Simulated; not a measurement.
`BB(C)F` + HI → `BB(C)I` + H–F  (ligand exchange at a B–F bond)

Gas-phase electronic energies from the program, PBE0-D4/def2-TZVP geometries. CCSD(T)/CBS is the MP2 limit (def2-TZVPP, def2-QZVPP) plus CCSD(T) − MP2 in def2-TZVPP, frozen cores. This one scheme is used for every species. DFT in def2-TZVPP. B3LYP here is the variant with VWN-RPA as its local correlation; programs differ in this. Elements past krypton have def2 core potentials. For I outer-core shells are correlated without core-valence functions, which leaves a few kJ/mol of doubt a bond. Close contacts that the SMILES don't draw, and that count in the energies: I···B 2.66 Å in `BB(C)I`.

```
             level  ΔE (kcal/mol)  difference from CCSD(T)/CBS
           BLYP-D4           11.0                          2.8
         r2SCAN-D4            9.0                          0.8
        r2SCANh-D4            9.2                          1.0
      CAM-B3LYP-D4           15.6                          7.4
           ωB97M-V           12.1                          3.9
              BLYP           14.1                          5.9
             B3LYP           14.6                          6.4
           r2SCANh            9.5                          1.3
SCS-MP2/def2-TZVPP           10.9                          2.7
     MP2/CBS(def2)            4.6                         -3.6
       CCSD(T)/CBS            8.2                            0
```

(1) What do rigid-rotor, harmonic-oscillator terms from PBE0-D4/def2-TZVP frequencies (298.15 K, 1 bar) make of the CCSD(T)/CBS value? (An estimate is asked.)

Largest T1 diagnostic among the species: 0.012.

Answers

(1) Computed: ΔZPE = +1.5 kcal/mol, ΔH = +9.9 kcal/mol, ΔS = -3 J/(mol·K), ΔG = +10.1 kcal/mol. Modes under 50 cm⁻¹ make the entropy rough.

Leaving LDA and LC-ωPBE aside and taking each functional with its dispersion term where it has one, the values, not all of them listed here, spread over 9.7 kcal/mol, from revPBE-D4 to CAM-B3LYP-D4. LDA lies −1.7 kcal/mol from PBE without D4. The D4 term adds −2.6 kcal/mol with B3LYP and −1.3 kcal/mol with PBE0; it sums over pairs of atoms, weighted by their polarisabilities, and B3LYP, whose exchange is more repulsive, gets the larger term.

CCSD(T)/CBS has its own doubt, a few kJ/mol and more with outer-core shells, so smaller differences from it don't rank the levels.

Wall-clock times of runs on species here (2 to 9 atoms): BLYP-D4/def2-TZVPP single point (4 runs), 0.15 to 1.6 s each; PBE0-D4/def2-TZVPP single point (4 runs), 0.15 to 2.2 s each; CCSD(T)/def2-QZVPP single point (2 runs), 0.75 to 2.6 s each; r2SCANh-D4/def2-TZVPP single point (4 runs), 0.45 to 3.4 s each; PBE0-D4/def2-TZVP relaxation (4 runs), 0.76 to 50 s each; PBE0-D4/def2-TZVP vibrational analysis (4 runs), 1.2 s to 1.8 min each. They ran on 2 threads of AMD EPYC 7B13 or Intel Xeon 6975P-C (where recorded). Some hosts were shared with other jobs. The program was a development build.
